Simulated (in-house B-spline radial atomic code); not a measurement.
Whole-atom quantities along the 102-electron series, configuration [Rn] 5f14 6d2. Computed with an all-electron radial atomic-structure program (B-spline basis): non-relativistic Hartree-Fock, average of the configuration, point nuclei.

For ions that NIST doesn't list, the configuration is carried over from the isoelectronic series.

This level leaves out relativity, spin-orbit splitting included, which matters for heavy ions.

```csv
ion,Z,E/Z² (Eh),Σ<r²> (bohr²),n(0)/Z³ (bohr⁻³),Lamb diamagnetic shielding (ppm),repulsion over attraction
Db3+,105,-3.1859,52.384,0.72486,14074.8,0.15625
Sg4+,106,-3.197,48.097,0.72509,14247.9,0.15561
Bh5+,107,-3.2081,44.606,0.72532,14420.7,0.15495
Hs6+,108,?,?,?,?,?
Mt7+,109,-3.2298,39.102,0.72577,14765.4,0.15355
Ds8+,110,?,?,?,?,?
Rg9+,111,-3.2511,34.859,0.72622,15109.3,0.15209
```

Question: Fill in the row of Hs6+.

Answer: E/Z² (Eh): -3.219; Σ<r²> (bohr²): 41.655; n(0)/Z³ (bohr⁻³): 0.72555; Lamb diamagnetic shielding (ppm): 14593.2; repulsion over attraction: 0.15426.

Question: Fill in the row of Ds8+.

Answer: E/Z² (Eh): -3.2405; Σ<r²> (bohr²): 36.857; n(0)/Z³ (bohr⁻³): 0.726; Lamb diamagnetic shielding (ppm): 14937.4; repulsion over attraction: 0.15283.

Question: With what power of Z does the column «Σ<r²> (bohr²)» change over this range?

Answer: A fit of the logarithm of its size against log Z from Z = 105 to 111 has slope -7.28. Unscreened non-relativistic hydrogenic orbitals would give -2.

Timing: 7 timed runs behind this took 0.11 to 0.19 s of wall time each (median 0.12 s), on one thread (processor not recorded).
